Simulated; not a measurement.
Species: neutral darmstadtium. Configuration: [Rn] 5f14 6d9 7s1 (a chosen configuration; the ground configuration is not known). Method: Dirac Kohn-Sham, PBEsol, spin-unpolarised, spherical densities, point nucleus; open shells fill j = l - 1/2 first; computed with a radial shooting solver on a logarithmic mesh with Libxc functionals.

Unscreened Slater integrals over Kohn-Sham orbitals (cm^-1). Large and small components are both included.

\begin{tabular}{lr}
integral & value \\ \hline
F0(6d5/2,6d5/2) & 98408 \\
F2(6d5/2,6d5/2) & 50513 \\
F4(6d5/2,6d5/2) & 33174 \\
F0(6d5/2,6d3/2) & 103030 \\
F2(6d5/2,6d3/2) & 52933 \\
G2(6d5/2,6d3/2) & 52611 \\
G4(6d5/2,6d3/2) & 34695 \\
F0(6d5/2,7s1/2) & 83405 \\
G2(6d5/2,7s1/2) & 32548 \\
F0(6d5/2,6p3/2) & 116690 \\
F2(6d5/2,6p3/2) & 55099 \\
G1(6d5/2,6p3/2) & 61827 \\
G3(6d5/2,6p3/2) & 38526 \\
F0(6d3/2,6d3/2) & 108350 \\
F2(6d3/2,6d3/2) & 56290 \\
F0(6d3/2,7s1/2) & 85888 \\
G2(6d3/2,7s1/2) & 29239 \\
F0(6d3/2,6p3/2) & 124640 \\
F2(6d3/2,6p3/2) & 61866 \\
G1(6d3/2,6p3/2) & 73499 \\
G3(6d3/2,6p3/2) & 45767 \\
F0(7s1/2,7s1/2) & 75294 \\
F0(7s1/2,6p3/2) & 92140 \\
G1(7s1/2,6p3/2) & 12938 \\
F0(6p3/2,6p3/2) & 151960 \\
F2(6p3/2,6p3/2) & 83055 \\
\end{tabular}

Time and hardware: the calculation behind this took 0.23 s of wall time on one thread (processor not recorded).
